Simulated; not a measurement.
The seaborgium ion Sg+ inside a hard spherical wall (all orbitals vanish at R), configuration held at [Rn] 5f14 6d3 7s2 and not refilled when levels cross. Method: scalar-relativistic Kohn-Sham, PBE, spin-unpolarised, spherical densities, point nucleus; computed with a radial shooting solver on a logarithmic mesh with Libxc functionals. Eigenvalues in eV, with the zero of energy where the potential of the charges vanishes at infinity; a dash marks a level that is unbound or too diffuse for the functional's potential to be trusted. A positive occupied level is held by the wall or, in an anion where self-interaction has pushed it up, behind a barrier. The pressure on the wall is -dE/dV.

R (bohr)  E (hartree)  kinetic (hartree)    e(6p)    e(5f)    e(7s)    e(6d)  e(7p, empty)  e(7d, empty)  pressure (GPa)
free      -40533.9548          51909.159  -49.349  -38.864  -14.257  -11.807        -6.843             -               0
20        -40533.9548          51909.159  -49.349  -38.864  -14.257  -11.807        -6.843             -        < 0.0001
15        -40533.9548          51909.159  -49.349  -38.864  -14.257  -11.807        -6.843             -        < 0.0001
12        -40533.9548          51909.159  -49.349  -38.864  -14.257  -11.807        -6.841        -1.911        < 0.0001
10        -40533.9548          51909.159  -49.347  -38.862  -14.256  -11.805        -6.822        -1.467        0.000910
6         -40533.9356          51909.342  -48.789  -38.275  -13.745  -11.305        -5.266         4.759            1.99
3.5       -40532.9632          51914.478  -41.260  -29.891   -1.442   -2.743        17.096        45.215             315
3         -40531.5854          51920.908  -35.607  -23.458   11.974    5.103        38.214        75.717            1130
2         -40514.1566          51994.073    8.824   19.150   131.23   68.859        196.70        272.04           28800

Time and hardware: 9 timed runs behind this took 0.22 to 0.25 s of wall time each (median 0.24 s), on one thread (processor not recorded).
